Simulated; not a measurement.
Consider the formal exchange of groups at the Al–B bond: `F[B]([AlH2])[SiH3]` + `C#CC#CC` → `C#CC#[C][AlH2]` + `CB(F)[SiH3]`.

Computed with an electronic-structure code on PBE0-D4/def2-TZVP structures; ΔE is electronic, products minus reactants. CCSD(T)/CBS is the MP2 limit (def2-TZVPP, def2-QZVPP) plus CCSD(T) − MP2 in def2-TZVPP, frozen cores. Functionals use def2-TZVPP. B3LYP here is the variant with VWN-RPA as its local correlation; programs differ in this. HSE06 is defined as in plane-wave codes.

| level | ΔE (kcal/mol) | difference from CCSD(T)/CBS |
| --- | --- | --- |
| LDA (SPW92) | -29.3 | 5.0 |
| PBE-D4 | -29.9 | 4.4 |
| revPBE-D4 | -30.2 | 4.1 |
| BLYP-D4 | -32.3 | 2.0 |
| r2SCAN-D4 | -34.3 | 0.0 |
| B97M-V | -36.0 | -1.7 |
| PBE0-D4 | -30.9 | 3.4 |
| B3LYP-D4 | -32.9 | 1.4 |
| r2SCANh-D4 | -34.2 | 0.1 |
| r2SCAN0-D4 | -34.1 | 0.2 |
| HSE06-D4 | -30.9 | 3.4 |
| BHLYP-D4 | -34.0 | 0.3 |
| CAM-B3LYP-D4 | -33.4 | 0.9 |
| ωB97X-V | -32.6 | 1.7 |
| ωB97M-V | -34.3 | 0.0 |
| PBE-QIDH | -33.6 | 0.7 |
| PBE | -29.8 | 4.5 |
| revPBE | -29.7 | 4.6 |
| r2SCAN | -34.2 | 0.1 |
| PBE0 | -30.9 | 3.4 |
| B3LYP | -32.8 | 1.5 |
| r2SCANh | -34.2 | 0.1 |
| r2SCAN0 | -34.0 | 0.3 |
| HSE06 | -30.9 | 3.4 |
| BHLYP | -34.1 | 0.2 |
| CAM-B3LYP | -33.3 | 1.0 |
| LC-ωPBE | -31.3 | 3.0 |
| RPA@PBE/def2-TZVPP | -33.9 | 0.4 |
| HF/def2-SVP | -34.6 | -0.3 |
| MP2/def2-SVP | -35.7 | -1.4 |
| CCSD/def2-SVP | -33.1 | 1.2 |
| CCSD(T)/def2-SVP | -33.3 | 1.0 |
| HF/def2-TZVPP | -34.8 | -0.5 |
| SCS-MP2/def2-TZVPP | -35.9 | -1.6 |
| CCSD/def2-TZVPP | -34.3 | 0.0 |
| HF/def2-QZVPP | -34.7 | -0.4 |
| MP2/def2-QZVPP | -36.5 | -2.2 |
| HF/CBS(def2) | -34.7 | -0.4 |
| MP2/CBS(def2) | -36.4 | -2.1 |
| CCSD/CBS(def2) | -34.1 | 0.2 |
| CCSD(T)/CBS | -34.3 | 0 |

Largest T1 diagnostic among the species: 0.015.

Leaving LDA and LC-ωPBE aside and taking each functional with its dispersion term where it has one, the values spread over 6.1 kcal/mol, from B97M-V to PBE-D4. From PBE to PBE0 (25 % exact exchange), in def2-TZVPP and without D4, ΔE moves by −1.1 kcal/mol. At CCSD(T), def2-SVP lies +1.0 kcal/mol from the extrapolated value and def2-TZVPP −0.3 kcal/mol.

CCSD(T)/CBS has its own doubt, a few kJ/mol and more with outer-core shells, so smaller differences from it don't rank the levels.

Wall times of runs on species here (8 to 10 atoms): revPBE-D4/def2-TZVPP single point (4 runs), 1.8 to 3.7 s each; PBE0-D4/def2-TZVPP single point (4 runs), 2.8 to 4.7 s each; CCSD(T)/def2-SVP single point (4 runs), 2.8 to 9.5 s each; r2SCAN0-D4/def2-TZVPP single point (4 runs), 4.1 to 9 s each; wB97M-V/def2-TZVPP single point (4 runs), 8.5 to 22 s each; PBE0-D4/def2-TZVP vibrational analysis (4 runs), 1.9 to 3.7 min each. They ran on 2 threads of various Arm Neoverse and Intel Xeon processors (where recorded). Some hosts were shared with other jobs. The program was a development build.
